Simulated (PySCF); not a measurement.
## C9H6O: calculation and literature

Molfile (atoms numbered from 1):
```
C9H6O
     RDKit          3D

 16 16  0  0  0  0  0  0  0  0999 V2000
    1.9516    2.3034   -2.1036 C   0  0  0  0  0  0  0  0  0  0  0  0
    1.5905    1.2100   -1.7617 C   0  0  0  0  0  0  0  0  0  0  0  0
    1.2280   -0.1481   -1.4336 C   0  0  0  0  0  0  0  0  0  0  0  0
    1.6955   -1.0891   -2.0401 O   0  0  0  0  0  0  0  0  0  0  0  0
    0.2594   -0.2931   -0.3218 C   0  0  0  0  0  0  0  0  0  0  0  0
   -0.1370   -1.5782    0.0488 C   0  0  0  0  0  0  0  0  0  0  0  0
   -1.0379   -1.7580    1.0795 C   0  0  0  0  0  0  0  0  0  0  0  0
   -1.5496   -0.6571    1.7493 C   0  0  0  0  0  0  0  0  0  0  0  0
   -1.1602    0.6230    1.3860 C   0  0  0  0  0  0  0  0  0  0  0  0
   -0.2593    0.8097    0.3546 C   0  0  0  0  0  0  0  0  0  0  0  0
    2.2481    3.2731   -2.3800 H   0  0  0  0  0  0  0  0  0  0  0  0
    0.2759   -2.4199   -0.4877 H   0  0  0  0  0  0  0  0  0  0  0  0
   -1.3436   -2.7540    1.3636 H   0  0  0  0  0  0  0  0  0  0  0  0
   -2.2540   -0.7960    2.5562 H   0  0  0  0  0  0  0  0  0  0  0  0
   -1.5614    1.4775    1.9102 H   0  0  0  0  0  0  0  0  0  0  0  0
    0.0465    1.8056    0.0689 H   0  0  0  0  0  0  0  0  0  0  0  0
  1  2  3  0
  2  3  1  0
  3  4  2  0
  3  5  1  0
  5  6  2  0
  6  7  1  0
  7  8  2  0
  8  9  1  0
  9 10  2  0
 10  5  1  0
  1 11  1  0
  6 12  1  0
  7 13  1  0
  8 14  1  0
  9 15  1  0
 10 16  1  0
M  END
```

How the numbers were obtained: geometry from GFN2-xTB, shielding tensors at PBE0/pcSseg-1 (GIAO), in PySCF 2.14.0 with density-fitted response routines (single conformer, in vacuum, non-relativistic Hamiltonian, fast rotation and ring inversion assumed for equivalent nuclei).

Reference values: estimated from measurements, as parent shift plus tabulated substituent increment (solution, not stated per compound (mostly CDCl3 or CCl4); Pretsch, Buehlmann, Badertscher, Structure Determination of Organic Compounds, 4th ed. (2009)).
| atoms | quantity | reference | computed | computed, scaled |
| --- | --- | --- | --- | --- |
| C8 | δ ¹³C | 134.4 | 140.4 | 134.6 |
| C6/C10 | δ ¹³C | 129.5 | 136.8 | 131.1 |
| C7/C9 | δ ¹³C | 128.5 | 133.9 | 128.3 |

Computed shifts are σ(ref) − σ with the named reference compound (TMS for H and C) calculated as an isolated molecule at the same level. The measured values may be among those fitted. Empirical linear scaling, fitted to shifts measured mostly in CDCl3 for H and C (δ vs TMS): ¹³C (scatter 2.1 ppm rms, 2.3 ppm with the 13 outliers that the fit left out). Occasional misses reach two or three times the rms, and more in compound classes unlike the fitted ones.

Question: How far are the unscaled ¹³C shifts from the references?

Answer: Mean signed difference +6.23 ppm, mean absolute 6.23 ppm over 3 comparisons; the largest is +7.3 ppm at C6/C10 (aromatic CH).

Time and hardware: the PBE0/pcSseg-1 NMR shielding run behind this (16 atoms in its input) took 48 s (wall time) on one thread (processor not recorded).
